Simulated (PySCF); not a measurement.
Al(vinyl)(OH)2 (C2H5AlO2), SMILES C=[CH][Al]([OH])[OH]. Atoms are numbered in the order given.

```xyz
10

Al    -0.0287    -0.4728     0.0000
C     -0.7692     1.3090     0.0000
C      0.0155     2.4005     0.0000
H     -1.8556     1.4743     0.0000
H     -0.3902     3.4210     0.0000
H      1.1097     2.3260     0.0000
O      1.6709    -0.5932     0.0000
H      2.2292    -1.3733     0.0000
O     -1.0855    -1.8083     0.0000
H     -0.8807    -2.7459     0.0000
```

Geometry: B3LYP-D3(BJ)/def2-SVP. The structure was generated by enumeration; whether it is a known compound was not checked. One conformer was computed; it need not be the lowest.

Two levels are set side by side: PBE/pcSseg-1 (PySCF) and PBE0/pcSseg-1 (PySCF). GIAO shifts against H2O (¹⁷O), TMS (¹H), TMS (¹³C) at the same level; non-relativistic, no solvent, atoms listed together averaged. Differences are taken from unrounded values.

| quantity | PBE |
|---|---|
| δ(¹³C) of C2 (ppm) | 139.1 |
| δ(¹³C) of C3 (ppm) | 157.0 |
| δ(¹H) of H4 (ppm) | 6.35 |

### Question
These are the PBE values. What does PBE0 give? (Estimate from the structure and the level; the computed values follow.)

### Answer

```csv
quantity,PBE0,PBE minus PBE0
δ(¹³C) of C2 (ppm),140.4,-1.3
δ(¹³C) of C3 (ppm),159.3,-2.3
δ(¹H) of H4 (ppm),6.39,-0.04
```

On these quantities the two levels nearly agree.

Rough cost on one machine, each run with all the roots and properties that it gave: PBE0 against PBE within a factor of 2.
